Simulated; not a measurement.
Po62+, configuration [Ar] 3d4.

Calculated with a radial shooting solver on a logarithmic mesh with Libxc functionals: scalar-relativistic Kohn-Sham, r2SCAN, spin-polarised, spherical densities, finite nucleus; open shells are filled with parallel spins first (spin-orbit coupling, left out, can overturn this in heavy ions); meta-GGA in the generalised Kohn-Sham scheme; Fermi nuclear charge, rms radius 5.5628 fm.

Energy parts (hartree):
total: -18276.0929
kinetic: 21254.4717
electron-nucleus: -41567.3136
Hartree: 2274.0725
exchange-correlation: -237.3235

Orbitals (lengths in bohr, moments of r in powers of bohr; <r^-3> diverges for s and p1/2; r(max) is where P^2 peaks):
| orbital | occ. | eigenvalue (hartree) | <r^-3> | r(max) | <1/r> |
|---|---|---|---|---|---|
| 1s up | 1 | -3595.022 | - | 0.009479 | 105.2 |
| 1s down | 1 | -3595.019 | - | 0.009479 | 105.2 |
| 2s up | 1 | -782.0226 | - | 0.05511 | 24.88 |
| 2s down | 1 | -780.8331 | - | 0.05507 | 24.91 |
| 2p up | 3 | -691.4406 | 32940 | 0.04608 | 21.65 |
| 2p down | 3 | -690.4734 | 33040 | 0.04603 | 21.68 |
| 3s up | 1 | -296.2347 | - | 0.1515 | 9.697 |
| 3s down | 1 | -294.9412 | - | 0.1517 | 9.657 |
| 3p up | 3 | -269.8815 | 8719 | 0.1509 | 8.776 |
| 3p down | 3 | -268.5675 | 8636 | 0.1511 | 8.740 |
| 3d up | 4 | -247.2803 | 1063 | 0.1213 | 8.217 |
| 3d down | 0 | -245.5497 | 1058 | 0.1216 | 8.196 |
| 4s up | 0 | -151.4944 | - | 0.3089 | 4.970 |
| 4s down | 0 | -150.7119 | - | 0.3093 | 4.963 |
| 4p up | 0 | -141.1254 | 3312 | 0.3170 | 4.601 |
| 4p down | 0 | -140.3213 | 3302 | 0.3177 | 4.593 |

The highest occupied level is 3d up at -6728.8 eV. Spin moment in Bohr magnetons: 4. For comparison, the ionisation energy in NIST's Atomic Spectra Database is 6856 eV (theoretical). In exact Kohn-Sham theory the highest level is minus the ionisation energy; the functional's error, spin-orbit coupling or QED terms that a run lacks, the filling of open shells and the uncertainty of a tabulated value can all part the two. The electron density at the nucleus is 3.471e+06 e/bohr^3 (large components only). Summed over all electrons, <r^2> = 0.3725 bohr^2, which gives a Langevin (diamagnetic) susceptibility term of -0.295 x 10^-6 cm^3/mol.

Cost: the run behind this took 0.13 s on one thread (processor not recorded).
